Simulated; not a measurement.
Reaction (ligand exchange at the Si–C bond): `CC(=N)C[SiH3]` + `[F][AlH][SH]` → `[F][AlH][S][SiH3]` + `CC(C)=N`

Calculated with an electronic-structure code (gas phase, PBE0-D4/def2-TZVP geometries, no zero-point term in ΔE). CCSD(T)/CBS adds triple-zeta CCSD(T) − MP2 to the extrapolated MP2 energy (def2 sets, frozen cores). This one scheme is used for every species. Functionals use def2-TZVPP. Each species was taken in one conformer, which may not be the lowest.

`CC(=N)C[SiH3]`:

```xyz
14

C     1.348    0.671   -0.892
C    -0.023    0.057   -0.911
N    -0.452   -0.749   -1.792
C    -0.923    0.430    0.226
Si   -0.698   -0.721    1.705
H     1.976    0.271   -1.690
H     1.840    0.494    0.068
H     1.273    1.756   -1.015
H     0.267   -0.935   -2.491
H    -1.964    0.346   -0.094
H    -0.737    1.454    0.561
H    -1.100   -2.103    1.346
H     0.726   -0.730    2.139
H    -1.531   -0.241    2.840
```

`[F][AlH][SH]`:

Z-matrix (Å, degrees):
```
Al
F 1 1.645
S 1 2.169 2 116.3
H 1 1.569 2 119.8 3 -180.0
H 3 1.345 1 91.6 2 179.9
```

`[F][AlH][S][SiH3]`:

Cartesian coordinates in Å:
```
F -0.171 3.338 0.633
Al 0.256 1.776 0.340
S -1.393 0.399 0.063
Si -0.300 -1.412 -0.271
H 1.777 1.399 0.282
H -0.651 -1.944 -1.610
H -0.679 -2.399 0.768
H 1.162 -1.157 -0.205
```

`CC(C)=N`:

Cartesian coordinates in Å:
```
C 0.476 -0.828 0.810
C 0.127 -0.034 -0.416
C -0.836 1.094 -0.210
N 0.582 -0.250 -1.579
H 1.186 -1.625 0.584
H 0.908 -0.179 1.577
H -0.424 -1.273 1.246
H -1.028 1.600 -1.155
H -0.435 1.813 0.511
H -1.779 0.724 0.204
H 1.224 -1.043 -1.572
```

| species | ωB97X-V energy (Eh) |
| --- | --- |
| `CC(=N)C[SiH3]` | -463.94615 |
| `[F][AlH][SH]` | -741.71410 |
| `[F][AlH][S][SiH3]` | -1032.39525 |
| `CC(C)=N` | -173.28895 |

**Question.** Work out ΔE.

**Answer.** ΔE = (-1032.39525) + (-173.28895) − (-463.94615) − (-741.71410) = -0.02395 Eh = -15.0 kcal/mol. CCSD(T)/CBS gives -15.4 kcal/mol.

Largest T1 diagnostic among the species: 0.012.

In def2-TZVPP, CCSD(T) changes the Hartree–Fock value by +1.9 kcal/mol (the triples alone add +0.1 kcal/mol) and MP2 changes it by +1.3 kcal/mol.

Wall times of runs on species here (5 to 14 atoms): PBE0-D4/def2-TZVPP single point (4 runs), 1.1 to 7 s each on 2 to 4 threads; wB97X-V/def2-TZVPP single point (4 runs), 2.9 to 17 s each on 2 to 4 threads; PBE0-D4/def2-TZVP relaxation (4 runs), 21 to 99 s each on 2 to 4 threads; CCSD(T)/def2-TZVPP single point (4 runs), 6.5 s to 5.3 min each on 2 to 4 threads; PBE0-D4/def2-TZVP vibrational analysis (3 runs), 23 s to 4.8 min each on 2 threads. They ran on Arm Neoverse V1 or Intel Xeon at 2.5 GHz (where recorded). Some hosts were shared, and the program was a development build.
